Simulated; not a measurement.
```yaml
crystal:
  periodic: [false, false, false]
  atoms:
    - {symbol: C, position_ang: [-0.132801, -1.324253, 1.038214]}
    - {symbol: Se, position_ang: [1.397615, -0.468783, 0.004376]}
    - {symbol: Si, position_ang: [0.194495, 1.201933, -0.947073]}
    - {symbol: Cl, position_ang: [-1.104499, 0.084289, -2.221318]}
    - {symbol: Cl, position_ang: [1.484935, 2.165315, -2.058904]}
    - {symbol: Cl, position_ang: [-1.079537, 2.246974, 0.186335]}
    - {symbol: H, position_ang: [0.392571, -1.985192, 1.639396]}
    - {symbol: H, position_ang: [-0.584805, -1.631504, 0.206027]}
    - {symbol: H, position_ang: [-0.589079, -0.558478, 1.661436]}
basis:
  gaussian: {orbitals: def2-TZVP, fitting: {mean_field: def2-universal-jkfit}}
hamiltonian: {xc: {name: RPBE}, dispersion: d3bjatm}
accuracy: high
relax: {f_tol: 0.0001, max_steps: 1}
```

```sh
$ dft run in.yaml --threads 4 --pin off --events-out ev --progress --plain --max-ram 11315MiB
```

Shortened log:

```
Functional definition: RPBE
907 factors; integrals over basis functions are off by at most 3.3e-1 eV
mean field evaluation 1: about -111869.9344 eV, gradient 6.3e1 eV
mean field evaluation 2: about -111853.2557 eV, gradient 9.1e1 eV
mean field evaluation 4: about -111878.9415 eV, gradient 8.0e0 eV
mean field evaluation 8: about -111879.1098 eV, gradient 7.2e-2 eV
mean field evaluation 16: about -111879.1112 eV, gradient 3.6e-5 eV
mean field -111879.11122050 eV, -4111.4815029682 hartree, gradient 7.4e-8 eV, S^2 0.000000; 0 other end points of the search recorded, 0 dependent functions left out
reference -111879.11122403 eV, -4111.4815030977 hartree; 54, 54 occupied and 191, 191 virtual orbitals, 907 factors
relax step   1: F+E_penalty+E_count = -111881.47608156 eV  Δ(F+E_penalty+E_count) = +0.000e0 eV  max|allowed force component| = 3.402e0 eV/Å  Δτ_max = 0.0000 Å  (34 SCF iters, accepted)
Error: geometry relaxation did not converge after 1 steps: max|allowed force component| = 3.40e0 eV/Å (threshold 1.0e-4). Raise `relax.max_steps` over both its present limit and 1, loosen `relax.f_tol`, or start from a geometry closer to equilibrium. Where this run's directory can be resumed (`checkpoint.write`), a resume goes on for up to `relax.max_steps` more
```

In this input the relaxation is allowed too few steps for its threshold. No converged result was reached.

The run that failed lasted 6.5 s of wall time on 4 threads of Intel Xeon Platinum 8259CL. The host was shared, and the program was a development build.
